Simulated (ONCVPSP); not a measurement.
**Pseudopotential generation for palladium (Pd): ONCV, PBEsol, scalar-relativistic.**

Input for ONCVPSP 4.0.1:

```
# ATOM AND REFERENCE CONFIGURATION
# atsym  z   nc   nv     iexc    psfile
  Pd 46.00    7    2  -116133      upf
#
#   n    l    f
    1    0    2.00
    2    0    2.00
    2    1    6.00
    3    0    2.00
    3    1    6.00
    3    2   10.00
    4    0    2.00
    4    1    6.00
    4    2    9.00
#
# PSEUDOPOTENTIAL AND OPTIMIZATION
# lmax
    2
#
#   l,   rc,      ep,       ncon, nbas, qcut
    0    1.25    0.09    4    8    4.50
    1    0.40    0.00    3    7   23.70
    2    0.40    0.00    4    9   27.50
#
# LOCAL POTENTIAL
# lloc, lpopt,  rc(5),   dvloc0
    4    5    0.40    2.00
#
# VANDERBILT-KLEINMAN-BYLANDER PROJECTORs
# l, nproj, debl
    0    1    2.40
    1    2    1.80
    2    2    3.30
#
# MODEL CORE CHARGE
# icmod, fcfact, rcfact
    0    0.00    0.00
#
# LOG DERIVATIVE ANALYSIS
# epsh1, epsh2, depsh
   -4.00    5.00    0.02
#
# OUTPUT GRID
# rlmax, drl
    6.00    0.01
#
# TEST CONFIGURATIONS
# ncnf
    4
# nvcnf
#   n    l    f
    2
    4    1    6.00
    4    2   10.00
#
    2
    4    1    6.00
    4    2    8.00
#
    2
    4    1    6.00
    4    2    7.00
#
    3
    4    1    6.00
    4    2    9.00
    5    1    1.00
#
```

Command:

```bash
oncvpsp.x < Pd.dat > Pd.out
```

The program printed (shortened: citation, most of the input echo, consistency checks and plot data are left out):

```
ONCVPSP  (Optimized Norm-Conservinng Vanderbilt PSeudopotential)
scalar-relativistic version 4.0.1

#   n    l    f        energy (Ha)
    1    0    2.00    -8.8800707E+02
    2    0    2.00    -1.3001410E+02
    2    1    6.00    -1.1662876E+02
    3    0    2.00    -2.3772128E+01
    3    1    6.00    -1.9373235E+01
    3    2   10.00    -1.2381009E+01
    4    0    2.00    -3.5498900E+00
    4    1    6.00    -2.2935193E+00
    4    2    9.00    -5.3720942E-01

Reference configufation results
  iterations    23
  all-electron total energy (Ha)   -5.04309701D+03

Begin loop to  construct optimized pseudo wave functions
and semi-local pseudopoentials for all angular momenta

   Wellstate for l =  0  n =  6
     eigenvalue =   0.0900
     asymptotic potential =   0.5900
     half-point radius =  7.0730

Calculating optimized projector #   1

 for l=   0

    Fraction of norm inside rc  0.019172
    Optimizing pswf for qcut=   4.49 a_B^-1,  ecut=  10.07 Ha
    Residual kinetic energy error=  4.77D-02 Ha
 ERROR pspot:  first pseudo wave function has node,          program will stop
 ERROR pspot: try changing psp parameters for this l
```

The run stopped because the optimised pseudo-wave of the first projector has a node, so the radial equation cannot be inverted for a potential.

The run took about 0.56 s on one core of a shared server CPU.
